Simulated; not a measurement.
Input (CCSD(T)/6-31G):

Input:
```yaml
crystal:
  periodic: [false, false, false]
  atoms:
    - {symbol: C, position_ang: [-1.88863079, -1.24266507, -0.06809613]}
    - {symbol: C, position_ang: [-1.02916366, -0.40157587, 0.79898134]}
    - {symbol: C, position_ang: [-0.00399015, 0.51536515, 0.05542972]}
    - {symbol: C, position_ang: [0.82103972, 1.26021842, 1.10958576]}
    - {symbol: C, position_ang: [-0.76129125, 1.53854410, -0.79757782]}
    - {symbol: C, position_ang: [0.90957554, -0.30949074, -0.87321768]}
    - {symbol: C, position_ang: [1.71769136, -1.42549641, -0.21576130]}
    - {symbol: H, position_ang: [-2.80978173, -0.86091016, -0.48576049]}
    - {symbol: H, position_ang: [-1.57606039, -2.23091056, -0.37632540]}
    - {symbol: H, position_ang: [-1.65226655, 0.25660106, 1.41339952]}
    - {symbol: H, position_ang: [-0.46836077, -1.03573987, 1.49087177]}
    - {symbol: H, position_ang: [0.17819920, 1.89171037, 1.72690827]}
    - {symbol: H, position_ang: [1.56591854, 1.90401000, 0.63563456]}
    - {symbol: H, position_ang: [1.34485116, 0.57308207, 1.77559951]}
    - {symbol: H, position_ang: [-0.06433987, 2.21422114, -1.29868561]}
    - {symbol: H, position_ang: [-1.36098876, 1.04649423, -1.56513075]}
    - {symbol: H, position_ang: [-1.43017924, 2.14438681, -0.18167475]}
    - {symbol: H, position_ang: [0.29046967, -0.73964910, -1.66545307]}
    - {symbol: H, position_ang: [1.59647546, 0.38486962, -1.36778175]}
    - {symbol: H, position_ang: [2.38092963, -1.04583585, 0.56296915]}
    - {symbol: H, position_ang: [1.07324290, -2.18159995, 0.23589180]}
    - {symbol: H, position_ang: [2.34050611, -1.93012710, -0.95652584]}
basis:
  gaussian:
    orbitals: 6-31G
magnetization: {spin_polarized: true, initial_magnetization: 1}
correlation: {method: ccsd_t, electrons: outside_noble_gas}
```

End of the output:

```
integrals: 0.25 GiB planned
1369 factors; integrals over basis functions are off by at most 2.1e-4 eV
0.49 GiB of device memory are held for the factors and their scratch space
mean field: 0.50 GiB planned
mean field evaluation 1: about -7442.8194 eV, gradient 2.4e1 eV
mean field evaluation 2: about -7442.8117 eV, gradient 2.4e1 eV
mean field evaluation 4: about -7446.4852 eV, gradient 2.7e0 eV
mean field evaluation 8: about -7446.5517 eV, gradient 6.1e-4 eV
mean field evaluation 16: about -7446.5601 eV, gradient 4.0e-1 eV
mean field evaluation 32: about -7446.5511 eV, gradient 4.9e-6 eV
mean field -7446.55106675 eV, -273.6557042493 hartree, gradient 7.9e-6 eV, S^2 0.763903; 1 other end points of the search recorded, 0 dependent functions left out
7 core orbitals not correlated
reference -7446.55106675 eV, -273.6557042493 hartree; 22, 21 occupied and 64, 65 virtual orbitals, 1369 factors
second order -17.09232008 eV of doubles, -0.00000000 eV of singles
coupled cluster: 1.53 GiB planned
cycle   1  -18.64627131 eV  change    -1.6e0 eV  update   9.6e-2
cycle   2  -19.35710000 eV  change   -7.1e-1 eV  update   3.4e-2
cycle   3  -19.46163167 eV  change   -1.0e-1 eV  update   1.1e-2
cycle   4  -19.46868392 eV  change   -7.1e-3 eV  update   4.1e-3
cycle   5  -19.46985648 eV  change   -1.2e-3 eV  update   1.6e-3
cycle   6  -19.46980952 eV  change    4.7e-5 eV  update   5.8e-4
cycle   7  -19.46972256 eV  change    8.7e-5 eV  update   2.1e-4
cycle   8  -19.46971507 eV  change    7.5e-6 eV  update   6.4e-5
cycle   9  -19.46970266 eV  change    1.2e-5 eV  update   2.5e-5
perturbative correction -0.46894728 eV, -0.0172334948 hartree
Total energy: -7466.48971669 eV, -274.3884361199 hartree
```

It need not be the lowest isomer of its formula.
